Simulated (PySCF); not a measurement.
Geometry:
```json
{"atom": "Si1", "x (Å)": "-0.009", "y (Å)": "-0.004", "z (Å)": "0.002"}
{"atom": "N2", "x (Å)": "-0.028", "y (Å)": "-0.007", "z (Å)": "1.699"}
{"atom": "C3", "x (Å)": "-0.016", "y (Å)": "-0.010", "z (Å)": "2.897"}
{"atom": "S4", "x (Å)": "-0.003", "y (Å)": "-0.014", "z (Å)": "4.463"}
{"atom": "N5", "x (Å)": "1.597", "y (Å)": "-0.002", "z (Å)": "-0.545"}
{"atom": "C6", "x (Å)": "2.730", "y (Å)": "-0.008", "z (Å)": "-0.936"}
{"atom": "S7", "x (Å)": "4.210", "y (Å)": "-0.015", "z (Å)": "-1.447"}
{"atom": "N8", "x (Å)": "-0.802", "y (Å)": "1.382", "z (Å)": "-0.570"}
{"atom": "C9", "x (Å)": "-1.351", "y (Å)": "2.371", "z (Å)": "-0.967"}
{"atom": "S10", "x (Å)": "-2.069", "y (Å)": "3.662", "z (Å)": "-1.487"}
{"atom": "N11", "x (Å)": "-0.801", "y (Å)": "-1.388", "z (Å)": "-0.576"}
{"atom": "C12", "x (Å)": "-1.353", "y (Å)": "-2.369", "z (Å)": "-0.986"}
{"atom": "S13", "x (Å)": "-2.074", "y (Å)": "-3.651", "z (Å)": "-1.524"}
```

PySCF 2.14.0 with density-fitted response routines calculation with GIAO KT2/pcSseg-1 shieldings and geometry from PBE0-D3(BJ)/def2-SVP; isolated molecule, single conformer, equivalent nuclei averaged, non-relativistic Hamiltonian.

References, each an isolated molecule treated in the same way: $^{13}$C (183.22 ppm), $^{29}$Si (361.05 ppm) vs TMS; $^{15}$N (264.30 ppm) against NH3; CS2 for $^{33}$S (518.69 ppm).

| atoms | nucleus | count | δ (ppm) |
| --- | --- | --- | --- |
| N2/N5/N8/N11 | $^{15}$N | 4 | 120.5 |
| C3/C6/C9/C12 | $^{13}$C | 4 | ? |
| S4/S7/S10/S13 | $^{33}$S | 4 | ? |
| Si1 | $^{29}$Si | 1 | -178.6 |

Task: Estimate the values marked ?.

Result: 
- C3/C6/C9/C12: 131.0 ppm, carbon bonded to N, S
- S4/S7/S10/S13: -203 ppm, sulfur bonded to C

Shifts are as computed. Against solution values, carbons near 30 ppm lie about +2 ppm off and those near 130 ppm about -5 ppm. Of 1313 compounds with measured shifts, 239 miss one by over three times the rms of a fit or turn the order of signals round; such compounds aren't used in these exercises. Experimental scales use liquid or dissolved standards, which lie at an offset from isolated NH3 (liquid NH3: subtract about 20 ppm).

The KT2/pcSseg-1 NMR shielding run behind this (13 atoms in its input) needed 25 s on 2 threads of AMD EPYC 9R45, with a peak memory of 1.9 GiB. The host was shared, so the time is rough.
